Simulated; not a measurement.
Problem. The mean radii <r> (bohr) of the occupied orbitals of an atom or ion are listed with their occupations. Calculated with a radial shooting solver on a logarithmic mesh with Libxc functionals: Dirac Kohn-Sham, PBEsol, spin-unpolarised, spherical densities, point nucleus.

| orbital | occ. | <r> |
|---|---|---|
| 1s1/2 | 2 | 0.01409 |
| 2s1/2 | 2 | 0.05843 |
| 2p1/2 | 2 | 0.04746 |
| 2p3/2 | 4 | 0.05742 |
| 3s1/2 | 2 | 0.1521 |
| 3p1/2 | 2 | 0.1431 |
| 3p3/2 | 4 | 0.1610 |
| 3d3/2 | 4 | 0.1390 |
| 3d5/2 | 6 | 0.1444 |
| 4s1/2 | 2 | 0.3315 |
| 4p1/2 | 2 | 0.3303 |
| 4p3/2 | 4 | 0.3665 |
| 4d3/2 | 4 | 0.3644 |
| 4d5/2 | 6 | 0.3754 |
| 4f5/2 | 6 | 0.3677 |
| 4f7/2 | 8 | 0.3732 |
| 5s1/2 | 2 | 0.6978 |
| 5p1/2 | 2 | 0.7286 |
| 5p3/2 | 4 | 0.8079 |
| 5d3/2 | 4 | 0.9137 |
| 5d5/2 | 6 | 0.9422 |
| 6s1/2 | 2 | 1.533 |
| 6p1/2 | 2 | 1.711 |
| 6p3/2 | 4 | 1.929 |
| 7s1/2 | 2 | 3.711 |
| 6d3/2 | 1 | 2.796 |

Name the element and its charge. Open shells, if any, fill j = l - 1/2 first.

Solution. Z = 90, thorium, charge +1: Th+ in [Rn] 6d1 7s2. The 1s radius gives Z: for a bare nucleus <r> = (2 gamma + 1)/(2Z) with gamma = sqrt(1 - (Z/c)^2), 0.01393 bohr for Z = 90, and screening makes it slightly larger (0.01409 here). The occupations add up to 89, and the charge is Z minus that.

Time and hardware: the run behind this needed 0.23 s on one thread (processor not recorded).
